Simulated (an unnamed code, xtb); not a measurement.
Bond length: PBE against PBE0 for 6 species with C–N bonds (Å; each level at its own relaxed geometries; xtb for GFN2-xTB; the unnamed code for the rest; where no basis is named, def2-TZVP; DFT functionals carry a dispersion term only where D3 is named).

| species | quantity | PBE | GFN2-xTB | PBE0 | PBE − PBE0 |
|---|---|---|---|---|---|
| CH5NSi2 (SMILES [SiH3]C1=N[SiH2]1), singlet | mean C–N bond | 1.288 | 1.290 | 1.278 | +0.010 |
| C2H11NSi2 (SMILES C[SiH2]NC[SiH3]), singlet | mean C–N bond | 1.466 | 1.450 | 1.454 | +0.011 |
| CH9NSi2 (SMILES [SiH3]CN[SiH3]), singlet | mean C–N bond | 1.465 | 1.451 | 1.454 | +0.011 |
| C2H9NSi2 (SMILES N[C@@H]1C[SiH2][SiH2]1), singlet | mean C–N bond | 1.457 | 1.449 | 1.446 | +0.011 |
| C2H9NSi (SMILES CCN[SiH3]), singlet | mean C–N bond | 1.462 | 1.443 | 1.450 | +0.012 |
| BH3(HNMe2), singlet | mean C–N bond | 1.483 | 1.457 | 1.469 | +0.014 |

Over these rows PBE lies above PBE0 in 6 and below it in 0. Mean signed difference +0.012 Å (median +0.011), mean absolute 0.012 Å. Range: +0.010 (CH5NSi2 (SMILES [SiH3]C1=N[SiH2]1), singlet) to +0.014 (BH3(HNMe2), singlet); nearest: CH5NSi2 (SMILES [SiH3]C1=N[SiH2]1), singlet.

PBE0 is itself an approximate functional, so these are differences between two approximations. How the rows were picked: each rests on the lowest structure that PBE0 found for a species, here main-group singlets alone whose bonds of this kind lie within 0.06 Å of each other, and only if it has the bonds drawn (isomer and cluster sets apart). 22 such values of this class stand on points that pass the checks (modes over 15 cm⁻¹, clear bonding, no singlet with degenerate open orbitals and, where defined, T1 under 0.022 for singlets or 0.03 for open shells and <S²> within 0.1 of the pure value); species with a large T1 in CCSD(T) are not taken. For 22 of them PBE reaches like points (same bonds, angles within 12°, torsions within 30°, angle sums at three-coordinate atoms within 8°) that pass too. These 6, one a species, are a random draw from those not tabulated elsewhere. Differences are taken before rounding.
